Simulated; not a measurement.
Harmonic frequencies (cm⁻¹) at PBE0-D4/def2-TZVP from the program: 38, 102, 150, 181, 273, 369, 370, 472, 490, 571, 610, 746, 868, 939, 939, 1082, 1141, 1158, 1397, 1457, 1485, 1513, 1915, 2191, 2197, 2201, 3010, 3056, 3108, 3592.

Each molecule was computed in one conformer, which needn't be the lowest.

(1) Which molecule is it?
A. `N[SiH2][CH2][AlH2]`
B. `[NH2][AlH][CH2][SiH3]`
C. `C[NH][AlH][SiH3]`
D. `[CH3][Al]([NH2])[SiH3]`

Answers

(1) C.

Wall-clock times of runs on species here: PBE0-D4/def2-TZVP vibrational analysis (4 runs), 2.1 to 2.4 min each. They ran on 4 threads of various AMD EPYC, Arm Neoverse and Intel Xeon processors. Shared hosts; development build.
